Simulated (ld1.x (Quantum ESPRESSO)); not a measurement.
**Pseudopotential generation for gallium: ultrasoft, PBE, scalar-relativistic.**

The input file (ld1.x (Quantum ESPRESSO) 7.5):

```
&input
   title='Ga', zed=31., rel=1, dft='PBE', iswitch=3,
   config='[Ar] 3d10 4s2 4p0.75 4f-2',
   nld=4, rlderiv=2.60, eminld=-4.0, emaxld=5.0, deld=0.02
 /
 &inputp
   pseudotype=3, tm=.true., lloc=-1, rcloc=1.55,
   nlcc=.false.,
   which_augfun='PSQ', rmatch_augfun_nc=.true.,
   file_pseudopw='Ga.UPF', file_wfcaegen='ae.wfc', file_wfcncgen='nc.wfc', file_beta='beta', file_chi='chi', file_wfcusgen='us.wfc'
 /
8
4S  1  0   2.00   0.00  1.15  1.50  0.0
4S  1  0   0.00  -0.15  1.15  1.50  0.0
4P  2  1   0.75   0.00  1.70  2.40  0.0
4P  2  1   0.00   4.20  1.70  2.40  0.0
3D  3  2  10.00   0.00  0.90  1.15  0.0
3D  3  2   0.00  -0.80  0.90  1.15  0.0
4F  4  3  -2.00   0.45  1.50  1.65  0.0
4F  4  3  -2.00   1.00  1.50  1.65  0.0
 &test
   configts(1)='3d10 4s2 4p0.75'
 /
```

Command:

```bash
ld1.x < Ga.in > Ga.out
```

Resulting log (shortened: banner, matrices, multipoles, cross overlaps and the repeated all-electron block are left out):

```
[... start of the log left out ...]
      Wfc-us  4S rcutus= 1.516  Estimated cut-off energy=    18.55 Ry
      Wfc-us  4P rcutus= 2.377  Estimated cut-off energy=    13.16 Ry
      Wfc-us  4P rcutus= 2.377  Estimated cut-off energy=    27.74 Ry
      Wfc-us  3D rcutus= 1.151  Estimated cut-off energy=    87.93 Ry
      Wfc-us  3D rcutus= 1.151  Estimated cut-off energy=    94.98 Ry
      Wfc-us  4F rcutus= 1.634  Estimated cut-off energy=    52.22 Ry
      Wfc-us  4F rcutus= 1.634  Estimated cut-off energy=    52.62 Ry

     Q pseudized with Bessel functions
     Expected ecutrho=     606.8070 due to l1=  2   l2=  3

       Warning: n=1, l=0 expected 0 nodes, found 1
       Setting wfc to zero for this iteration
       (This warning will only be printed once per wavefunction)

       Zero norm: self consistency problem; state:  2 (l=  0, j=0.0)

     ------------------- End of pseudopotential generation -------------------

     Computing logarithmic derivative in   2.61113
       Zero norm: self consistency problem; state:  2 (l=  0, j=0.0)

       Warning: n=3, l=2 expected 0 nodes, found 1
       Setting wfc to zero for this iteration
       (This warning will only be printed once per wavefunction)

       Zero norm: self consistency problem; state:  1 (l=  2, j=0.0)
       Zero norm: self consistency problem; state:  2 (l=  0, j=0.0)
       Zero norm: self consistency problem; state:  2 (l=  0, j=0.0)

 %%%%%%%%%%%%%%%%%%%%%%%%%%%%%%%%%%%%%%%%%%%%%%%%%%%%%%%%%%%%%%%%%%%%%%%%%%%%%%
     Error in routine chargeps (1):
     negative rho
 %%%%%%%%%%%%%%%%%%%%%%%%%%%%%%%%%%%%%%%%%%%%%%%%%%%%%%%%%%%%%%%%%%%%%%%%%%%%%%

     stopping ...
```

The run stopped because the pseudo-density turned negative during the self-consistent test, most likely because a state had been found with a wrong node count and its wave set to zero before.

The run took about 0.51 s on one core of a shared server CPU.
